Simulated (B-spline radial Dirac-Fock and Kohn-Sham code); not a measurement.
Energy-loss ionisation edge P1 of Lr

System: the Lr atom in the configuration [Rn] 5f14 7s2 7p1. The computed values come from a radial B-spline solver: the first Born approximation with generalised oscillator strengths from a Dirac-Hartree-Slater potential (longitudinal and transverse terms; continuum final states only, so no white lines or fine structure). The edge is taken at 78.62 eV (orbital energy of the model).

Partial cross sections σ(β, Δ) in barn, integrated over a window Δ above the edge and up to the collection semi-angle β, for parallel illumination:

```csv
E₀ (kV),β (mrad),Δ = 25 eV,Δ = 50 eV,Δ = 100 eV,Δ = 200 eV,Δ = 300 eV
60,5,3970,5250,6090,6510,6620
60,10,6710,8890,10300,11000,11300
60,20,12800,17400,20400,21700,22100
60,50,?,?,?,?,?
80,5,3670,4870,5670,6080,6200
80,100,16500,24900,34200,41200,44200
100,10,5940,7910,9210,9850,10000
100,20,11100,15500,18600,19900,20200
100,50,14000,21000,28800,34100,36000
120,100,12300,18500,25400,30600,32800
200,5,3090,4110,4810,5180,5300
200,100,8920,13400,18400,22100,23700
300,5,3100,4140,4840,5200,5320
300,50,7260,10900,14900,17900,19200
```

Task: Give the row for 60 kV and 50 mrad.

Result: 20600 b for 25 eV, 31000 b for 50 eV, 41600 b for 100 eV, 47700 b for 200 eV, 49200 b for 300 eV.
